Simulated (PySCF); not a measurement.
Fill in the blanks.

Species: C3H8O3SSi.
SMILES: `O=S(C)(/C=C\O[SiH3])=O`

Conformer (atom-mapped SMILES and torsion angles): `[CH3:1][S:2](=[O:3])(=[O:4])/[CH:5]=[CH:6]\[O:7][SiH3:8]`: C1–S2–C5–C6 101°, C5–C6–O7–Si8 -8°.

```json
{"property": "point group", "level": "PBE0-D3(BJ)/def2-SVP", "value": "C1"}
{"property": "rotational constants A, B, C", "level": "PBE0-D3(BJ)/def2-SVP", "value": "?"}
{"property": "dipole moment", "level": "B3LYP/def2-SVPD", "value": "3.96 D"}
{"property": "HOMO energy", "level": "B3LYP/def2-SVPD", "value": "?"}
{"property": "LUMO energy", "level": "B3LYP/def2-SVPD", "value": "?"}
{"property": "lowest singlet excitation", "level": "TDDFT B3LYP/def2-SVPD", "value": "5.92 eV (209 nm, f = 0.048)"}
{"property": "strongest line among the 10 lowest singlet transitions", "level": "TDDFT B3LYP/def2-SVPD", "value": "S2 at 6.17 eV (201 nm, f = 0.165)"}
{"property": "lowest triplet excitation (Tamm–Dancoff)", "level": "TDA B3LYP/def2-SVPD", "value": "4.14 eV"}
{"property": "static isotropic polarisability", "level": "B3LYP/def2-SVPD", "value": "95.4 au"}
{"property": "vertical ionisation energy", "level": "ΔSCF B3LYP/def2-SVPD", "value": "?"}
{"property": "electronic spatial extent ⟨r²⟩ about the centre of nuclear charge", "level": "B3LYP/def2-SVPD", "value": "?"}
{"property": "13C chemical shifts (computed TMS as zero) by class", "level": "GIAO KT2/pcSseg-1", "value": "?"}
{"property": "1H chemical shifts (computed TMS as zero) by class", "level": "GIAO KT2/pcSseg-1", "value": "6.61 (1 H), 5.24 (3 H), 4.95 (1 H), 2.79 (3 H) ppm"}
{"property": "isotropic shieldings of nuclei other than C and H, by class", "level": "GIAO KT2/pcSseg-1", "value": "93 (2 O), 198 (1 O), 397 (1 Si), 238 (1 S) ppm"}
```

Gas-phase values; electronic properties from PySCF, density fitting. The structure is a single PBE0-D3(BJ)/def2-SVP conformer in the gas phase; no vibrational or solvent corrections. NMR classes are plain means over equivalent atoms (diastereotopic ones count apart unless rotation or inversion swaps them), as if these changed places fast; in this geometry the members of some classes differ.

(1) The 13C chemical shifts (computed TMS as zero) by class?

(2) What is the HOMO energy?

(3) Give the LUMO energy.

(4) Give the vertical ionisation energy.

(5) Give the rotational constants A, B, C.

(6) Give the electronic spatial extent ⟨r²⟩ about the centre of nuclear charge.

Answers

(1) 151.0 (1 C), 103.4 (1 C), 48.7 (1 C) ppm.

(2) -7.65 eV.

(3) -1.23 eV.

(4) 9.70 eV.

(5) 2.625, 1.042, 0.904 GHz.

(6) 1369 bohr².

The dipole equals about 13.2 × 10⁻³⁰ C·m (1 D = 3.33564 × 10⁻³⁰ C·m). The principal polarisabilities are 79.2, 90.1 and 117.0 au; their mean is the isotropic value. The vertical singlet–triplet gap S1 − T1 is 1.78 eV (TDDFT singlet less Tamm–Dancoff triplet; S1: HOMO−1→LUMO, weight 0.61, beside HOMO→LUMO, weight 0.35; T1: HOMO→LUMO, weight 0.94). The rotational constants make it an asymmetric top with κ = (2B − A − C)/(A − C) = -0.84, nearer the prolate limit (−1). No computed singlet falls in the visible range (750 to 380 nm, 1.65 to 3.26 eV); S1 lies 2.66 eV above its blue end. The 10 singlets span 5.92 to 7.22 eV, and their oscillator strengths add up to 0.35.

Wall-clock times with 16 atoms in the input: KT2/pcSseg-1 NMR shielding, 34 s; TDDFT B3LYP/def2-SVPD, 5.7 min; PBE0-D3(BJ)/def2-SVP geometry optimisation, 7.2 min. They ran on one thread of Arm Neoverse V2. The times give a sense of scale, and aren't a controlled comparison. The hosts were shared with other jobs.
